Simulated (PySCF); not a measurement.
Species: 4-bromophenylboronic acid, C6H6BBrO2.
SMILES with atom numbers: `[OH:1][B:2]([OH:3])[c:4]1[cH:5][cH:6][c:7]([Br:8])[cH:9][cH:10]1` (hydrogens: H11 on O1; H12 on O3; H13 on C5; H14 on C6; H15 on C9; H16 on C10)

Method: PBE0-D3(BJ)/def2-SVP geometry optimisation, gas phase in PySCF 2.14.0.

Question: List the bond lengths, angles and torsions at this level.

Answer: 
```json
{"bond": "O1–B2, B2–O3", "length (Å)": "1.365"}
{"bond": "B2–C4", "length (Å)": "1.564"}
{"bond": "C4–C5, C4–C10", "length (Å)": "1.402"}
{"bond": "C5–C6, C9–C10", "length (Å)": "1.392"}
{"bond": "C6–C7, C7–C9", "length (Å)": "1.394"}
{"bond": "C7–Br8", "length (Å)": "1.888"}
{"bond": "O1–H11, O3–H12", "length (Å)": "0.961"}
{"bond": "C5–H13, C10–H16", "length (Å)": "1.093"}
{"bond": "C6–H14, C9–H15", "length (Å)": "1.091"}
```

Bonds in one row agree within 0.01 Å and their mean is given. A selection of angles:
```json
{"angle": "O1–B2–O3", "degrees": "124.2"}
{"angle": "O1–B2–C4", "degrees": "117.9"}
{"angle": "B2–C4–C5", "degrees": "121.0"}
{"angle": "C5–C4–C10", "degrees": "118.0"}
{"angle": "C4–C5–C6", "degrees": "121.5"}
{"angle": "C5–C6–C7", "degrees": "119.0"}
{"angle": "C6–C7–Br8", "degrees": "119.4"}
{"angle": "C6–C7–C9", "degrees": "121.1"}
{"angle": "H11–O1–B2", "degrees": "115.7"}
{"angle": "H12–O3–B2", "degrees": "115.7"}
```

Torsions: O1–B2–C4–C5 180° (antiperiplanar); H11–O1–B2–O3 0° (synperiplanar); H12–O3–B2–O1 0° (synperiplanar).

The 6-membered ring C4–C5–C6–C7–C9–C10 has internal angles of 118.0° to 121.5° (sum 720°, against 720° for a flat polygon); it is planar, 0.00 Å rms from its mean plane, widest ring torsion 0°. The 10 heavy atoms lie in one plane (0.002 Å rms). B2 (three-coordinate boron) is planar (angles 124.2°, 117.9° and 117.9°, sum 360.0°, 0.00 Å off the plane of its three neighbours). Of the pairs four or more bonds apart, O3···H13 is among the closest relative to their van der Waals radii: 2.56 Å, 94 % of the sum of Bondi's values.

Point group: C2v (every atom within 0.08 Å of its image). Whether it is a minimum is left open (no frequencies). The numbers are those of one conformer (H–O1–B2–O3 0°, O1–B2–O3–H 0°).

Time and hardware: the PBE0-D3(BJ)/def2-SVP geometry optimisation behind this (16 atoms in its input) took 78 s of wall time on one thread of Arm Neoverse V2, with a peak memory of 0.98 GiB. The host was shared with other jobs.
